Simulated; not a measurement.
# adamantane-like cage (HSi)3(phenylSi)O6 (charge 0, multiplicity 1)

These are CAM-B3LYP-D3(BJ)/def2-SVP // B3LYP-D3(BJ)/def2-SVP values and carry that method's errors.

```json
{
  "HOMO": "-8.77 eV",
  "dipole_moment": "0.334 e·Å",
  "LUMO": "0.19 eV",
  "HOMO–LUMO gap": "8.95 eV",
  "total_energy": "-50130.33 eV",
  "cost": "around 50 core-seconds (rough)"
}
```

```xyz
24

Si    -0.2691    -0.3030    -0.2936
Si    -0.3089    -2.3290    -2.3319
Si    -2.3066    -0.2880    -2.3098
Si    -2.3086    -2.3191    -0.2943
O      0.5769    -1.3312    -1.3241
O     -1.2781     0.5766    -1.3108
O     -1.2784    -1.3282     0.5768
O     -3.1822    -1.2915    -1.2910
O     -1.3223    -3.2040    -1.3211
O     -1.3188    -1.3084    -3.1999
H      0.5212    -3.1792    -3.1878
H     -3.1537     0.5664    -3.1446
H     -3.1581    -3.1584     0.5534
C      0.7760     0.7630     0.7687
C      1.2945     0.2755     1.9820
C      2.0967     1.0877     2.7853
C      2.3840     2.3972     2.3876
C      1.8662     2.8964     1.1888
C      1.0641     2.0847     0.3843
H      1.0634    -0.7435     2.3028
H      2.4957     0.7009     3.7260
H      3.0104     3.0332     3.0180
H      2.0848     3.9222     0.8827
H      0.6510     2.4799    -0.5471
```
